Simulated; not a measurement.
Reactions of CH$_{4}$AlNO$_{2}$, SMILES `[NH2][Al]([OH])[CH]=O`.

Program: an electronic-structure code. Geometries: PBE0-D4/def2-TZVP. ΔE: electronic, gas phase. CBS: MP2 limit from def2 TZ/QZ plus the TZ coupled-cluster correction, frozen cores. This one scheme is used for every species. DFT in def2-TZVPP. B3LYP here is the variant with VWN-RPA as its local correlation; programs differ in this. For Mg outer-core shells are correlated without core-valence functions, which leaves a few kJ/mol of doubt a bond. Each species was taken in one conformer, which may not be the lowest.

```
                                                                                             reaction  PBE-D4 (kJ/mol)  ωB97X-V (kJ/mol)  MP2/CBS(def2) (kJ/mol)  B3LYP-D4 (kJ/mol)
                                        `[NH2][Al]([OH])[CH]=O` + H₂O → `[NH2][Al]([OH])[OH]` + `C=O`             -132              -146                    -151               -145
                 `[NH2][Al]([OH])[CH]=O` + `FB(F)C[SiH3]` → `[NH2][Al]([OH])[CH2][SiH3]` + `O=CB(F)F`               12                10                       8                 12
                             `[NH2][Al]([OH])[CH]=O` + `C[SiH2]F` → `[NH2][AlH][CH]=O` + `C[SiH](O)F`               22                21                      25                 23
                             `[NH2][Al]([OH])[CH]=O` + `CB(C)C` → `[CH3][Al]([NH2])[CH]=O` + `CB(C)O`               -9                -3                       3                 -3
                           `[NH2][Al]([OH])[CH]=O` + `C[SiH3]` → `[NH2][Al]([OH])[CH2][SiH3]` + `C=O`              -23               -25                     -32                -23
`[NH2][Al]([OH])[CH]=O` + `[MgH][N]([SiH3])[SiH3]` → `O=[CH][AlH][OH]` + `[NH2][Mg][N]([SiH3])[SiH3]`               44                44                      35                 46
                          `[NH2][Al]([OH])[CH]=O` + `OC[SiH2]Cl` → `O=COC[SiH2]Cl` + `[NH2][AlH][OH]`              -69               -72                     -65                -67
```

(1) Give the CCSD(T)/CBS values in the same order. (Estimate.)

Largest T1 diagnostic: 0.015, for `O=[CH][AlH][OH]`.

Answers

(1) The calculation gave: -146, 9, 23, -1, -29, 38, -62 kJ/mol.

Wall-clock times of runs on species here (3 to 13 atoms): PBE-D4/def2-TZVPP single point (20 runs), 0.25 to 8.5 s each on 2 to 4 threads; B3LYP-D4/def2-TZVPP single point (20 runs), 0.25 to 26 s each on 2 to 4 threads; PBE0-D4/def2-TZVP relaxation (20 runs), 0.8 s to 1.7 min each on 2 to 4 threads, plus one NVIDIA H100 GPU for one of the runs; PBE0-D4/def2-TZVP vibrational analysis (18 runs), 0.8 s to 4.7 min each on 2 to 4 threads, plus one NVIDIA H100 GPU for one of the runs. They ran on various AMD EPYC, Arm Neoverse and Intel Xeon processors (where recorded). Some hosts and some GPUs were shared, and the program was a development build.
